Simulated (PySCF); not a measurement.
One of the candidates below gave these computed data.

All candidates are C2H6O4Si.

* 1H NMR: chemical shifts (computed TMS as zero) by class: 4.94 (1 H), 3.92 (3 H), 2.41 (2 H) ppm [GIAO PBE0/pcSseg-1]
* UV, strongest line: among the 6 lowest singlet transitions: S5 at 7.42 eV (167 nm, f = 0.029) [TDDFT PBE0/def2-SVPD]
* Polarisability: 63.7 au [PBE0/def2-SVPD]
* NMR, other nuclei: isotropic shieldings of nuclei other than C and H, by class: -159 (1 O), 121 (1 O), 296 (2 O), 403 (1 Si) ppm [GIAO PBE0/pcSseg-1]
* 13C NMR: chemical shifts (computed TMS as zero) by class: 188.9 (1 C), 51.4 (1 C) ppm [GIAO PBE0/pcSseg-1]
* Triplet: lowest triplet excitation (Tamm–Dancoff): 4.30 eV [TDA PBE0/def2-SVPD]
* Rotational structure: rotational constants A, B, C: 4.124, 1.416, 1.117 GHz [GFN2-xTB]
* Dipole: 0.97 D [PBE0/def2-SVPD]

The electronic properties come from PySCF, for the isolated species, density fitting. Levels stand in brackets. One conformer (not necessarily the lowest) at the GFN2-xTB geometry, without solvent, vibrations or thermal averaging. NMR values are class means; diastereotopic atoms form classes of their own.

Problem. Which candidate is it?
A. `C[Si](O)(O)OC=O`
B. `O=C(O)CO[SiH2]O`
C. `COC(=O)[SiH](O)O`

Solution. C. It is `COC(=O)[SiH](O)O`. Numbering: `[CH3:1][O:2][C:3](=[O:4])[SiH:5]([OH:6])[OH:7]`. Its formula, C2H6O4Si, gives 1 degree of unsaturation: 0 rings and 1 π bond in the structure found. 2 carbons fall into 2 classes; from least to most shielded: carbonyl carbon [C3] (188.9 ppm), methoxy carbon [C1] (51.4 ppm). Hydrogen classes from least to most shielded: 1 H on an oxygen-bound silicon, Si5 (4.94 ppm), 3 H on a methoxy carbon, C1 (3.92 ppm, a mean of values up to 0.9 ppm apart in this geometry), 2 H on 2 silanol oxygens, O6/O7 (2.41 ppm). The other shieldings belong to: -159 ppm, carbonyl oxygen [O4]; 121 ppm, oxygen singly bound to a carbonyl carbon [O2]; 296 ppm, silanol oxygen [O6/O7]; 403 ppm, oxygen-bound silicon [Si5]. The optimised geometry has point group C1 and is an asymmetric top.

The others, at the same levels:
- `O=C(O)CO[SiH2]O` fails: its computed 13C shifts are 177.2 (1 C), 62.4 (1 C) ppm, 1H shifts are 6.18 (1 H), 5.11 (2 H), 4.62 (2 H), 1.75 (1 H) ppm and lowest triplet excitation (Tamm–Dancoff) is 5.34 eV (against 4.30 eV).
- `C[Si](O)(O)OC=O` fails: its computed 13C shifts are 166.9 (1 C), -3.1 (1 C) ppm, 1H shifts are 8.07 (1 H), 3.00 (2 H), 0.25 (3 H) ppm and lowest triplet excitation (Tamm–Dancoff) is 5.30 eV (against 4.30 eV).

Each candidate is one conformer, not necessarily the lowest. The conformers computed, where there is a choice (atom-mapped SMILES and torsion angles):
- `[CH3:1][O:2][C:3](=[O:4])[SiH:5]([OH:6])[OH:7]`: C1–O2–C3–O4 1°, O2–C3–Si5–O6 158°, H–O6–Si5–C3 37°, H–O7–Si5–C3 164°
- `[CH3:1][Si:2]([OH:3])([OH:4])[O:5][CH:6]=[O:7]`: C1–Si2–O5–C6 85°, Si2–O5–C6–O7 2°, H–O3–Si2–C1 -73°, H–O4–Si2–C1 -174°

The conformers of `O=C(O)CO[SiH2]O` aren't listed.

Wall time of the runs with 13 atoms in the input: PBE0/pcSseg-1 NMR shielding (3 runs), 19 to 43 s each; TDDFT PBE0/def2-SVPD (3 runs), 32 to 71 s each. They ran on one thread of Arm Neoverse N1 or Arm Neoverse V2. The times give a sense of scale, and aren't a controlled comparison. The hosts were shared, so the times are rough.
